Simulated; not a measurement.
All-electron atom: Lr5+ in [Rn] 5f12.

Method: Dirac Kohn-Sham, PBE, spin-unpolarised, spherical densities, point nucleus; open shells are shared between the two j in proportion to 2j + 1; computed with a radial shooting solver on a logarithmic mesh with Libxc functionals.

Energy parts (Ry):
part                        energy
total                  -75559.9015
kinetic                100499.9755
electron-nucleus      -202071.1608
Hartree                 27197.5109
exchange-correlation    -1186.2271

Orbitals (lengths in bohr, moments of r in powers of bohr):
orbital,occ.,eigenvalue (Ry),<1/r>,<r^4>
1s1/2,2,-11312.36,154.8,1.034e-07
2s1/2,2,-2213.626,40.21,0.00001317
2p1/2,2,-2140.160,39.97,7.258e-06
2p3/2,4,-1636.978,26.01,0.00001721
3s1/2,2,-581.4606,14.34,0.0004695
3p1/2,2,-548.4785,14.19,0.0003904
3p3/2,4,-429.1239,10.47,0.0007290
3d3/2,4,-380.1417,10.38,0.0004476
3d5/2,6,-357.8421,9.734,0.0005295
4s1/2,2,-160.9337,6.131,0.009047
4p1/2,2,-145.6783,6.001,0.008974
4p3/2,4,-112.8430,4.732,0.01552
4d3/2,4,-89.65495,4.561,0.01527
4d5/2,6,-83.95189,4.334,0.01757
4f5/2,6,-53.40486,4.103,0.01574
4f7/2,8,-51.79264,4.018,0.01681
5s1/2,2,-41.29421,2.795,0.1426
5p1/2,2,-34.91597,2.676,0.1629
5p3/2,4,-26.16973,2.187,0.2846
5d3/2,4,-17.04386,1.973,0.4184
5d5/2,6,-15.75835,1.881,0.4894
6s1/2,2,-9.59490,1.194,2.991
6p1/2,2,-7.56785,1.080,4.337
6p3/2,4,-5.99617,0.8838,8.240
5f5/2,5.14286,-5.51458,1.430,1.779
5f7/2,6.85714,-5.29954,1.393,1.978

The highest occupied level is 5f7/2 at -72.104 eV. The density falls to 0.001 e/bohr^3 at r = 2.97 bohr.

Cost: the run behind this took 0.2 s of wall time on one thread (processor not recorded).
